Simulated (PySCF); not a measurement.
H6Se, SMILES [SeH6]. Atoms are numbered in the order given.

```xyz
7

Se     0.0000     0.0000     0.0000
H      0.0000     1.5613     0.0000
H      0.0000    -1.5613     0.0000
H     -1.5613     0.0000     0.0000
H      1.5613     0.0000     0.0000
H      0.0000     0.0000     1.5613
H      0.0000     0.0000    -1.5613
```
Charge 0, spin multiplicity 1.

Geometry: B3LYP-D3(BJ)/def2-TZVP.

Level of theory: PBE/def2-TZVPD (PySCF).

Mulliken values depend strongly on the basis, most of all with diffuse functions as here. Atomic charges (e):

| atom | Mulliken | IAO | meta-Löwdin |
|---|---|---|---|
| Se1 | -0.65 | (withheld) | 0.84 |
| H2 | 0.11 | (withheld) | -0.14 |
| H3 | 0.11 | (withheld) | -0.14 |
| H4 | 0.11 | (withheld) | -0.14 |
| H5 | 0.11 | (withheld) | -0.14 |
| H6 | 0.11 | (withheld) | -0.14 |
| H7 | 0.11 | (withheld) | -0.14 |

Q: What belongs in the gaps? (An estimate is asked for; the answer gives what the named calculation found.)

A: 
- Se1, IAO: 0.92
- H2, IAO: -0.15
- H3, IAO: -0.15
- H4, IAO: -0.15
- H5, IAO: -0.15
- H6, IAO: -0.15
- H7, IAO: -0.15
